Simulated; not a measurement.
The numbers below are computed, except where a source is named.
Species: Mn3+. Configuration: [Ne] 3s1 3p6 3d5 (not the ground configuration). Level of theory: non-relativistic Kohn-Sham, revPBE, spin-polarised, spherical densities, point nucleus; open shells are filled with parallel spins first (a radial shooting solver on a logarithmic mesh with Libxc functionals).

Unscreened Slater integrals over Kohn-Sham orbitals (hartree). They are taken over the spin-up orbitals.

F0(3d,3d): 0.90846
F2(3d,3d): 0.42943
F4(3d,3d): 0.26903
F0(3d,3p): 0.95798
F2(3d,3p): 0.46006
G1(3d,3p): 0.56883
G3(3d,3p): 0.34750
F0(3d,3s): 0.97628
G2(3d,3s): 0.43424
F0(3d,2p): 1.2491
F2(3d,2p): 0.24076
G1(3d,2p): 0.17724
G3(3d,2p): 0.10058
F0(3p,3p): 1.0202
F2(3p,3p): 0.51319
F0(3p,3s): 1.0402
G1(3p,3s): 0.69143
F0(3p,2p): 1.3832
F2(3p,2p): 0.27570
G0(3p,2p): 0.10756
G2(3p,2p): 0.11256
F0(3s,3s): 1.0621
F0(3s,2p): 1.4120
G1(3s,2p): 0.11648
F0(2p,2p): 3.6781
F2(2p,2p): 1.7323

Derived for the open shells (J is the average intra-shell exchange parameter used in DFT+U). 3d: Racah B = F2/49 - 5 F4/441 = 0.005714 hartree, C = 35 F4/441 = 0.02135 hartree, C/B = 3.74, F4/F2 = 0.626, J = (F2 + F4)/14 = 0.04989 hartree.

Run time: the calculation behind this took 0.14 s of wall time on one thread (processor not recorded).
